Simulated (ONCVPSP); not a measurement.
## Logarithmic derivatives: nitrogen, ONCV

nitrogen (N), optimised norm-conserving Vanderbilt (ONCV), made with ONCVPSP 4.0.1 (PBEsol, scalar-relativistic). Core [He], reference 2s2 2p3. Waves: 2s: rc 1.00 bohr, ncon 4, nbas 7, qcut 6.3 1/bohr, local; 2p: rc 2.40 bohr, ncon 3, nbas 6, qcut 5.9 1/bohr, 2 projectors, debl 0.9 Ha; d scattering state at 0.14 Ha: rc 2.10 bohr, ncon 3, nbas 7, qcut 5 1/bohr, 2 projectors, debl 1.8 Ha. Local part: the s channel. Core correction: Teter function, fcfact 2.5, rcfact 1.15.

The phase is arctan(r·R′/R) of the radial function R(r), unwrapped; energies in Ha, scanned from -2 to 5 Ha. A pole is an energy at which the radial function vanishes at the test radius. The pseudo phase is shifted by a multiple of π to meet the all-electron one at the reference energy, and phase errors are pseudo minus all-electron; the curves can meet again beyond the range given. Levels narrower than the energy grid can be missing from the lists of poles.

| channel | radius (bohr) | reference energy (Ha) | poles, all-electron | poles, pseudo | unbroken range about the reference energy with phases within 0.05 rad | phase error 1 Ha above the reference energy (rad) |
| --- | --- | --- | --- | --- | --- | --- |
| s | 1.01 | -0.68 | 4.68 | 4.19 | the whole range | -0.002 |
| p | 2.43 | -0.26 | -0.09, 2.50 | -0.09, 2.56 | below 3.4 | +0.000 |
| d | 2.13 | 0.14 | 2.35 | 2.35 | the whole range | -0.000 |

Phases in the s channel:

| E (Ha) | all-electron | pseudo |
| --- | --- | --- |
| -1.98 | -0.041 | -0.048 |
| -1.80 | -0.155 | -0.161 |
| -1.62 | -0.270 | -0.274 |
| -1.44 | -0.383 | -0.385 |
| -1.26 | -0.490 | -0.491 |
| -1.08 | -0.590 | -0.591 |
| -0.90 | -0.682 | -0.683 |
| -0.72 | -0.766 | -0.766 |
| -0.54 | -0.842 | -0.842 |
| -0.36 | -0.910 | -0.911 |
| -0.18 | -0.971 | -0.972 |
| 0.00 | -1.026 | -1.027 |
| 0.18 | -1.075 | -1.077 |
| 0.36 | -1.119 | -1.121 |
| 0.54 | -1.158 | -1.161 |
| 0.72 | -1.194 | -1.198 |
| 0.90 | -1.227 | -1.231 |
| 1.08 | -1.257 | -1.262 |
| 1.26 | -1.284 | -1.290 |
| 1.44 | -1.309 | -1.316 |
| 1.62 | -1.332 | -1.340 |
| 1.80 | -1.353 | -1.362 |
| 1.98 | -1.373 | -1.383 |
| 2.16 | -1.391 | -1.402 |
| 2.34 | -1.409 | -1.421 |
| 2.52 | -1.425 | -1.438 |
| 2.70 | -1.440 | -1.454 |
| 2.88 | -1.455 | -1.470 |
| 3.06 | -1.469 | -1.485 |
| 3.24 | -1.482 | -1.500 |
| 3.42 | -1.494 | -1.514 |
| 3.60 | -1.506 | -1.528 |
| 3.78 | -1.518 | -1.541 |
| 3.96 | -1.529 | -1.554 |
| 4.14 | -1.540 | -1.567 |
| 4.32 | -1.550 | -1.580 |
| 4.50 | -1.561 | -1.593 |
| 4.68 | -1.571 | -1.605 |
| 4.86 | -1.580 | -1.618 |

Timing: the ONCVPSP run behind this needed 2.7 s of wall time on one thread (processor not recorded).
